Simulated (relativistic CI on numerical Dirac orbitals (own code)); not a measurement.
Calculated at this level of theory: Dirac-Coulomb-Breit CI, orbitals from a KLI potential per configuration, model QED (radiative potential, 1s self-energy scaled to tabulated hydrogen-like ionisation energies), unscaled Slater integrals (own radial code, finite nucleus).

The strongest absorption lines from the ground level of an ion, among the configurations computed and to levels below about 229 eV (vacuum wavelength in Å, gf): 54.048 (1.1), 54.310 (17), 54.455 (13), 54.506 (4.7), 54.568 (9.7), 54.601 (0.7), 67.260 (1.1), 69.628 (1.1).

(1) Which ion is it?
A. Hs³⁵⁺
B. Db³²⁺
C. Db³⁰⁺
D. Es²⁶⁺

Answers

(1) B. Db³²⁺ has 73 electrons and the ground level 5s2 5p6 5d5 2D_5/2; the strongest line goes to 5s2 5p6 5d4 5f 2D°_5/2. The pattern of lines fixes the number of electrons, and along that sequence the line energies rise steadily with the charge (about as its square where n changes within one kind of shell, about linearly where n is kept but much faster in heavy ions where fine structure, which grows about as Z⁴, sets the gap, and irregularly where shells cross), which fixes Z. Configurations outside the model, such as inner-shell arrays, can give stronger lines. At this charge energies of transitions that change n are usually good to better than 1 %, and those within a shell (Δn = 0) to a few per cent. Terms inside the open d or f shell come out 10 to 20 % too wide with unscaled integrals.

LS names give the leading component of a level, which can be under half, so a name can repeat, a term be missing and a line seem to break the LS rules.

The run behind this took 1.2 s of wall time on one thread of Arm Neoverse V2. The host was shared, so the time is rough.
